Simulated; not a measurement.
CH5ClNOY (`C[O][Y]([NH2])[Cl]`). Total charge 0; spin multiplicity 1. Y: def2 effective core potential.

```csv
atom,x (Å),y (Å),z (Å)
C1,2.241,0.014,-0.017
O2,0.870,0.235,0.000
Y3,-1.073,0.714,0.017
N4,-2.385,-0.962,0.009
Cl5,-2.021,3.025,0.038
H6,2.518,-0.682,-0.818
H7,2.581,-0.420,0.932
H8,2.795,0.948,-0.176
H9,-2.129,-1.942,0.001
H10,-3.398,-0.931,0.013
```

List the harmonic frequencies (cm⁻¹, unscaled) at PBE0-D4/def2-TZVP. (An estimate is asked.)

Computed: 18, 38, 61, 100, 153, 167, 328, 347, 421, 492, 545, 577, 1180, 1181, 1204, 1477, 1491, 1493, 1552, 2996, 3057, 3058, 3533, 3619.

Is this a minimum?

Yes, all 24 modes are real.

Give the ideal-gas thermochemistry at 298.15 K and 1 bar (rigid rotor, harmonic oscillator; point group C1, symmetry number 1).

Zero-point energy 174.0 kJ/mol; H(298) − E = 200.4 kJ/mol; entropy 420.9 J/(mol·K), of which translation 173.0, rotation 120.6, vibration 127.3; G(298) − E = 74.9 kJ/mol. Modes under 100 cm⁻¹ are hindered rotations or soft bends, so the harmonic entropy is rough.

And at 400, 500, 600, 800 and 1000 K?


```
T (K)  H − E (kJ/mol)  S (J/mol/K)  G − E (kJ/mol)
  400           213.3        458.1            30.1
  500           227.3        489.2           -17.3
  600           242.3        516.5           -67.7
  800           274.8        563.3          -175.8
 1000           310.2        602.7          -292.5
```

Wall times of runs on this molecule (10 atoms): PBE0-D4/def2-TZVP relaxation, 6.6 min; PBE0-D4/def2-TZVP vibrational analysis, 9.1 min. They ran on 4 threads (processor not recorded). The program was a development build.
